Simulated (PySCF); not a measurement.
Someone meant to run HF/def2-SVPD, IEF-PCM(water) run with PySCF on P2, triplet, geometry from GFN2-xTB (a higher spin typed on purpose: for a closed-shell molecule this is an excited state).

Input for PySCF:
```python
from pyscf import gto, scf, solvent

mol = gto.Mole()
mol.atom = '''
    P    -0.00000000   -0.00000000   -1.02175405
    P     0.00000000    0.00000000    1.02175405
'''
mol.basis = 'def2-svpd'
mol.spin = 2
mol.verbose = 4
mol.build()

mf = scf.UHF(mol)
mf = mf.PCM()
mf.with_solvent.method = 'IEF-PCM'
mf.with_solvent.eps = 1.78
mf.kernel()
```

What the program printed (banner, timings and long lists left out):

```
PySCF version 2.14.0

[INPUT] verbose = 4
[INPUT] num. atoms = 2
[INPUT] num. electrons = 30
[INPUT] charge = 0
[INPUT] spin (= nelec alpha-beta = 2S) = 2
[INPUT] symmetry False subgroup None
[INPUT] Mole.unit = angstrom
[INPUT] Symbol           X                Y                Z      unit          X                Y                Z       unit  Magmom
[INPUT]  1 P      0.000000000000   0.000000000000  -1.021754050000 AA    0.000000000000   0.000000000000  -1.930835321165 Bohr   0.0
[INPUT]  2 P      0.000000000000   0.000000000000   1.021754050000 AA    0.000000000000   0.000000000000   1.930835321165 Bohr   0.0

nuclear repulsion = 58.2649378571096
number of shells = 20
number of NR pGTOs = 84
number of NR cGTOs = 48
basis = def2-svpd
ecp = {}

******** <class 'pyscf.solvent._attach_solvent.PCMUHF'> ********
method = PCMUHF
initial guess = minao
damping factor = 0
level_shift factor = 0
DIIS = <class 'pyscf.scf.diis.CDIIS'>
diis_start_cycle = 1
diis_space = 8
diis_damp = 0
SCF conv_tol = 1e-09
SCF conv_tol_grad = None
SCF max_cycles = 50
direct_scf = True
direct_scf_tol = 1e-13
number electrons alpha = 16  beta = 14
******** <class 'pyscf.solvent.pcm.PCM'> (In testing) ********

WARN: PCM is an experimental feature. It is still in testing.
Features and APIs may be changed in the future.

lebedev_order = 29 (302 grids per sphere)
eps = 1.78
frozen = False
Set gradient conv threshold to 3.16228e-05
PCM E_diel = -0.000103753880266473
Solvent Energy = -0.000103753880266473
init E= -681.017678219361

PCM E_diel = -0.00084833766292711
Solvent Energy = -0.00084833766292711
cycle= 1 E= -681.164566953519  delta_E= -0.147  |g|= 0.14  |ddm|= 1.27
PCM E_diel = -0.000407661223450086
Solvent Energy = -0.000407661223450086
cycle= 2 E= -681.187358802795  delta_E= -0.0228  |g|= 0.0517  |ddm|= 0.273
PCM E_diel = -0.000383643355762936
Solvent Energy = -0.000383643355762936
cycle= 3 E= -681.19133613629  delta_E= -0.00398  |g|= 0.0236  |ddm|= 0.117
PCM E_diel = -0.000312330238955856
Solvent Energy = -0.000312330238955856
cycle= 4 E= -681.193329117667  delta_E= -0.00199  |g|= 0.0121  |ddm|= 0.0816
PCM E_diel = -0.000261567819826789
Solvent Energy = -0.000261567819826789
cycle= 5 E= -681.194489977213  delta_E= -0.00116  |g|= 0.0085  |ddm|= 0.0631
PCM E_diel = -0.000214763533487872
Solvent Energy = -0.000214763533487872
cycle= 6 E= -681.195541347817  delta_E= -0.00105  |g|= 0.00381  |ddm|= 0.0961
PCM E_diel = -0.000207054094495025
Solvent Energy = -0.000207054094495025
cycle= 7 E= -681.195713553226  delta_E= -0.000172  |g|= 0.00101  |ddm|= 0.0426
PCM E_diel = -0.000206470026786192
Solvent Energy = -0.000206470026786192
cycle= 8 E= -681.195725207525  delta_E= -1.17e-05  |g|= 0.000276  |ddm|= 0.0141
PCM E_diel = -0.000206618678256515
Solvent Energy = -0.000206618678256515
cycle= 9 E= -681.195725357329  delta_E= -1.5e-07  |g|= 7.4e-05  |ddm|= 0.00104
PCM E_diel = -0.000206634259809639
Solvent Energy = -0.000206634259809639
cycle= 10 E= -681.195725379507  delta_E= -2.22e-08  |g|= 1.86e-05  |ddm|= 0.00055
PCM E_diel = -0.000206644316062306
Solvent Energy = -0.000206644316062306
cycle= 11 E= -681.195725380245  delta_E= -7.38e-10  |g|= 6.2e-06  |ddm|= 8.3e-05
PCM E_diel = -0.00020664240331469
Solvent Energy = -0.00020664240331469
Extra cycle  E= -681.195725380308  delta_E= -6.38e-11  |g|= 3.12e-06  |ddm|= 1.16e-05
converged SCF energy = -681.195725380308  <S^2> = 2.0301731  2S+1 = 3.0200484
```

Question: Why isn't this the intended calculation, and what should change?

Answer: The optical dielectric constant of water was typed for the static one. The run ends without an error, but with the wrong result: -681.19573 Eh against -681.19619 Eh for the correct input (0.290 kcal/mol). Mend: 78.3553.
```diff
 mf.with_solvent.method = 'IEF-PCM'
-mf.with_solvent.eps = 1.78
+mf.with_solvent.eps = 78.3553
 mf.kernel()
```
